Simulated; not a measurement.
Results of a calculation; reference values are marked as such.
Bh II, 106 electrons, occupied as [Rn] 5f14 6d4 7s2. Level of theory: scalar-relativistic Kohn-Sham, exchange-only PBE, spin-polarised, spherical densities, point nucleus; open shells are filled with parallel spins first (spin-orbit coupling, left out, can overturn this in heavy ions) (a radial shooting solver on a logarithmic mesh with Libxc functionals).

Unscreened Slater integrals over Kohn-Sham orbitals (hartree). They are taken over the spin-up orbitals. Empty in this configuration: 7p.

| integral | value |
|---|---|
| F0(6d,6d) | 0.44175 |
| F2(6d,6d) | 0.23232 |
| F4(6d,6d) | 0.15395 |
| F0(6d,7s) | 0.37396 |
| G2(6d,7s) | 0.14278 |
| F0(6d,5f) | 0.55855 |
| F2(6d,5f) | 0.15928 |
| F4(6d,5f) | 0.078466 |
| G1(6d,5f) | 0.062032 |
| G3(6d,5f) | 0.052133 |
| G5(6d,5f) | 0.040970 |
| F0(6d,6p) | 0.51917 |
| F2(6d,6p) | 0.24495 |
| G1(6d,6p) | 0.26765 |
| G3(6d,6p) | 0.16762 |
| F0(6d,7p) | 0.27872 |
| F2(6d,7p) | 0.10129 |
| G1(6d,7p) | 0.059209 |
| G3(6d,7p) | 0.044210 |
| F0(7s,7s) | 0.33756 |
| F0(7s,5f) | 0.43022 |
| G3(7s,5f) | 0.019848 |
| F0(7s,6p) | 0.41015 |
| G1(7s,6p) | 0.048219 |
| F0(7s,7p) | 0.26565 |
| G1(7s,7p) | 0.13231 |
| F0(5f,5f) | 1.0864 |
| F2(5f,5f) | 0.54794 |
| F4(5f,5f) | 0.36240 |
| F6(5f,5f) | 0.26808 |
| F0(5f,6p) | 0.78748 |
| F2(5f,6p) | 0.32318 |
| G2(5f,6p) | 0.17338 |
| G4(5f,6p) | 0.13398 |
| F0(5f,7p) | 0.30083 |
| F2(5f,7p) | 0.039369 |
| G2(5f,7p) | 0.0093517 |
| G4(5f,7p) | 0.0083689 |
| F0(6p,6p) | 0.67468 |
| F2(6p,6p) | 0.36948 |
| F0(6p,7p) | 0.29222 |
| F2(6p,7p) | 0.065256 |
| G0(6p,7p) | 0.010578 |
| G2(6p,7p) | 0.014682 |
| F0(7p,7p) | 0.23035 |
| F2(7p,7p) | 0.12504 |

Derived for the open shells (J is the average intra-shell exchange parameter used in DFT+U). 6d: Racah B = F2/49 - 5 F4/441 = 0.002996 hartree, C = 35 F4/441 = 0.01222 hartree, C/B = 4.08, F4/F2 = 0.663, J = (F2 + F4)/14 = 0.02759 hartree.

Cost: the run behind this took 0.56 s of wall time on one thread of Arm Neoverse N1. The host was shared, so the time is rough.
